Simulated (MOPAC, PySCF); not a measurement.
[Mo(OH)(CH3)5], neutral singlet in the gas phase. 

Cartesian coordinates (Å):
```xyz
23

Mo     0.1751     0.0247     0.2143
O      1.4998    -1.1422     0.8806
H      1.8495    -1.9550     0.4669
C      0.4531    -1.3497    -1.4729
H      0.1120    -2.3284    -1.0626
H      1.5424    -1.3921    -1.6941
H     -0.0954    -1.1458    -2.4081
C      0.2709     1.3014    -1.5870
H     -0.0754     2.3306    -1.3540
H     -0.2771     0.9347    -2.4744
H      1.3551     1.3536    -1.8311
C     -1.1561    -0.1671     1.8643
H     -0.4562     0.0305     2.7104
H     -1.5352    -1.2048     1.9625
H     -2.0044     0.5423     1.9108
C      1.0549     1.8427     0.8592
H      1.8918     2.2732     0.2786
H      1.4212     1.5417     1.8688
H      0.2528     2.6028     0.9761
C     -1.8182    -0.1523    -0.6857
H     -2.4044    -0.9764    -0.2289
H     -1.8608    -0.2394    -1.7865
H     -2.2933     0.8122    -0.3912
```
Charge 0, spin multiplicity 1.

All levels are single points at this geometry (BP86-D3(BJ)/def2-SVP); Pople sets use spherical d functions. Orbital energies aren't observables, and empty levels follow the basis.

BP86/6-31G* (LANL2DZ on Mo) in PySCF gives dipole (D) = 0.96.

Question: Estimate the dipole (D) from each of these levels: B3LYP-D3(BJ)/def2-TZVP in PySCF; PBE-D3(BJ)/def2-TZVP in PySCF; TPSSh-D3(BJ)/def2-TZVP in PySCF; B3LYP/6-311+G** (LANL2DZ on Mo) in PySCF; B3LYP/6-31G* (LANL2DZ on Mo) in PySCF; B3LYP/LANL2DZ in PySCF; M06-2X/6-31G* (LANL2DZ on Mo) in PySCF; PBE/6-31G* (LANL2DZ on Mo) in PySCF; SVWN5/6-31G* (LANL2DZ on Mo) in PySCF; HF/6-31G* (LANL2DZ on Mo) in PySCF; PM6 in MOPAC; PM7 in MOPAC.

Answer: 
| level | dipole (D) |
|---|---|
| B3LYP-D3(BJ)/def2-TZVP in PySCF | 0.83 |
| PBE-D3(BJ)/def2-TZVP in PySCF | 1.02 |
| TPSSh-D3(BJ)/def2-TZVP in PySCF | 0.92 |
| B3LYP/6-311+G** (LANL2DZ on Mo) in PySCF | 0.61 |
| B3LYP/6-31G* (LANL2DZ on Mo) in PySCF | 0.78 |
| B3LYP/LANL2DZ in PySCF | 0.62 |
| M06-2X/6-31G* (LANL2DZ on Mo) in PySCF | 0.66 |
| PBE/6-31G* (LANL2DZ on Mo) in PySCF | 0.95 |
| SVWN5/6-31G* (LANL2DZ on Mo) in PySCF | 0.98 |
| HF/6-31G* (LANL2DZ on Mo) in PySCF | 0.60 |
| PM6 in MOPAC | 1.22 |
| PM7 in MOPAC | 0.39 |
